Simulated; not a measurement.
Reaction (redistribution): `C[BH][AlH][OH]` + `CN[SiH](C)S` → `CBNC` + `C[SiH](S)[AlH][OH]`

Isolated molecules relaxed with PBE0-D4/def2-TZVP; ΔE leaves out vibrations. CBS: MP2 limit from def2 TZ/QZ plus the TZ coupled-cluster correction, frozen cores. DFT in def2-TZVPP. B3LYP here is the variant with VWN-RPA as its local correlation; programs differ in this. Each species was taken in one conformer, which may not be the lowest. Close contacts that the SMILES don't draw, and that count in the energies: Al···S 2.63 Å in `C[SiH](S)[AlH][OH]`.

```tsv
level	ΔE (kJ/mol)	difference from CCSD(T)/CBS
r2SCAN-D4	-137.1	-13.9
PBE0-D4	-137.7	-14.5
ωB97X-V	-121.1	2.1
B3LYP	-125.5	-2.3
HF/def2-TZVPP	-96.2	27.0
CCSD/def2-TZVPP	-119.6	3.6
CCSD(T)/def2-TZVPP	-126.1	-2.9
MP2/def2-QZVPP	-124.2	-1.0
HF/CBS(def2)	-94.4	28.8
MP2/CBS(def2)	-123.5	-0.3
CCSD(T)/CBS	-123.2	0
```

Largest T1 diagnostic among the species: 0.012.

In def2-TZVPP, CCSD(T) changes the Hartree–Fock value by −29.9 kJ/mol (the triples alone add −6.5 kJ/mol) and MP2 changes it by −30.3 kJ/mol. From PBE to PBE0 (25 % exact exchange), in def2-TZVPP and without D4, ΔE moves by +7.7 kJ/mol.

CCSD(T)/CBS has its own doubt, a few kJ/mol and more with outer-core shells, so smaller differences from it don't rank the levels.

Wall-clock times of runs on species here (10 to 14 atoms): PBE0-D4/def2-TZVPP single point (4 runs), 2.6 to 4.3 s each; PBE0-D4/def2-TZVP vibrational analysis (3 runs), 1.8 to 4.4 min each. They ran on 2 to 4 threads of Arm Neoverse V1 or Arm Neoverse V2 (where recorded). Some hosts were shared, and the program was a development build.
